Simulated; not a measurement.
Results of a calculation; reference values are marked as such.
Ionisation ladder of mendelevium, from Md XXIII to Md XLIV. Each ion is in the ground configuration listed by NIST, and IE = E(next ion) - E(this ion). Code: a radial shooting solver on a logarithmic mesh with Libxc functionals. Model: scalar-relativistic Kohn-Sham, PBE, spin-unpolarised, spherical densities, point nucleus.

species              configuration  E (hartree)  IE, Delta-SCF (eV)  -e(HOMO) (eV)  HOMO  <r> HOMO (bohr)  IE, NIST (eV)    kind  error (eV)
Md XXIII        [Xe] 4f14 5d10 6s1  -35491.1905              492.75         481.52    6s            0.983            486  theory        +6.7
Md XXIV             [Xe] 4f14 5d10  -35473.0823              667.14         650.91    5d            0.668            659  theory        +8.1
Md XXV               [Xe] 4f14 5d9  -35448.5653              700.90         684.49    5d            0.663            690  theory       +10.9
Md XXVI              [Xe] 4f14 5d8  -35422.8078              735.04         718.46    5d            0.657            723  theory       +12.0
Md XXVII             [Xe] 4f14 5d7  -35395.7957              769.56         752.81    5d            0.652            760  theory        +9.6
Md XXVIII            [Xe] 4f14 5d6  -35367.5149              804.45         787.54    5d            0.647            794  theory       +10.4
Md XXIX              [Xe] 4f14 5d5  -35337.9519              839.70         822.63    5d            0.642            828  theory       +11.7
Md XXX               [Xe] 4f14 5d4  -35307.0935              875.30         858.08    5d            0.637            885  theory        -9.7
Md XXXI              [Xe] 4f14 5d3  -35274.9269              911.24         893.87    5d            0.632            920  theory        -8.8
Md XXXII             [Xe] 4f14 5d2  -35241.4394              947.51         930.00    5d            0.627            958  theory       -10.5
Md XXXIII            [Xe] 4f14 5d1  -35206.6192              984.09         966.45    5d            0.622            994  theory        -9.9
Md XXXIV                 [Xe] 4f14  -35170.4545              1197.1         1178.3    5p            0.575           1160  theory       +37.1
Md XXXV     [Kr] 4d10 4f14 5s2 5p5  -35126.4635              1236.8         1218.0    5p            0.572           1210  theory       +26.8
Md XXXVI    [Kr] 4d10 4f14 5s2 5p4  -35081.0102              1276.9         1257.9    5p            0.569           1250  theory       +26.9
Md XXXVII   [Kr] 4d10 4f14 5s2 5p3  -35034.0862              1317.1         1298.1    5p            0.566           1290  theory       +27.1
Md XXXVIII  [Kr] 4d10 4f14 5s2 5p2  -34985.6835              1357.6         1338.5    5p            0.562           1430  theory       -72.4
Md XXXIX    [Kr] 4d10 4f14 5s2 5p1  -34935.7940              1398.3         1379.0    5p            0.559           1480  theory       -81.7
Md XL           [Kr] 4d10 4f14 5s2  -34884.4084              1637.8         1616.6    5s            0.510           1620  theory       +17.8
Md XLI          [Kr] 4d10 4f14 5s1  -34824.2204              1682.8         1661.5    5s            0.508           1660  theory       +22.8
Md XLII             [Kr] 4d10 4f14  -34762.3768              2003.6         1966.3    4f            0.286           1840  theory      +163.6
Md XLIII            [Kr] 4d10 4f13  -34688.7460              2080.5         2042.7    4f            0.283           1930  theory      +150.5
Md XLIV             [Kr] 4d10 4f12  -34612.2889              2158.5         2120.2    4f            0.281           2020  theory      +138.5

Reference values: NIST Atomic Spectra Database (exp. = measured, semi-emp. = semi-empirical, theory = theoretical value adopted there). The ionisation energy per charge of the ion left behind rises most, in proportion, at Md XXIV ([Xe] 4f14 5d10), from 21.424 to 27.798 eV. Spin polarisation and multiplet splitting are left out, so open shells lie too high by an amount that depends on their filling. Spin-orbit splitting is averaged out at the scalar-relativistic level.

Beside tabulated values, note that spin-unpolarised runs miss the spin-polarisation part of the exchange energy of open shells, and scalar-relativistic runs lack spin-orbit coupling.

Timing: 23 timed runs behind this took 0.13 to 0.18 s of wall time each (median 0.15 s), on one thread (processor not recorded).
